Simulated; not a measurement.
Numerical settings for neutral nobelium, [Rn] 5f14 7s2. All-electron calculation, Dirac Kohn-Sham, PBEsol, spin-unpolarised, spherical densities, finite nucleus; Fermi nuclear charge, rms radius 5.9 fm (estimated from 0.836 A^(1/3) + 0.57 fm). Program: a radial shooting solver on a logarithmic mesh with Libxc functionals. The defaults (mesh step 0.008 in ln r, mesh end at 40 bohr or more with all orbitals vanishing there, Anderson mixing 0.5 over 9 steps, residual threshold near 1e-9 with the energy settled to 1e-9 hartree or 1e-11 of itself, here a cap of 76 iterations) give E = -36751.212 hartree and 7s1/2 at -4.166 eV in 16 iterations. Run on one thread of a shared host, so times are rough (Arm Neoverse V1): 0.24 s of CPU time, 0.24 s wall, 16 iterations on 2440 mesh points. Changes against that run (0 stands for a change within the tolerance of the run):

setting                    iterations         converged  E (mhartree)  e(7s1/2) (meV)  CPU (s)
mesh step in ln r 0.12              4                no      diverged               -     0.01
mesh step in ln r 0.003            16               yes             0               0     0.57
mesh step in ln r 0.005            16               yes             0               0     0.35
mesh end (bohr) 5                  16  level above zero          +216       +4.59e+03     0.18
mesh end (bohr) 1                  14  level above zero     +4.69e+05       +1.81e+06     0.14
residual threshold 0.01            11               yes             0          -0.737     0.18
residual threshold 0.001           11               yes             0          -0.737     0.18
mixing 1.5                         26               yes             0               0     0.37
linear mixing, mixing 1            76                no     +2.48e+06       +4.17e+03      4.5
linear mixing, mixing 0.2          76                no             0               0     0.73
mixing history 2                   26               yes             0               0     0.31
iteration cap 2                     2                no     +2.09e+03       -4.35e+03     0.05

Settled on a wrong energy, with an occupied level pushed above zero by the early mesh end: mesh end (bohr) 5 (+0.216 hartree); mesh end (bohr) 1 (+469 hartree). Apart from these: no run marked as converged misses the energy by more than 1 mhartree. A mesh that ends early acts as a hard wall.
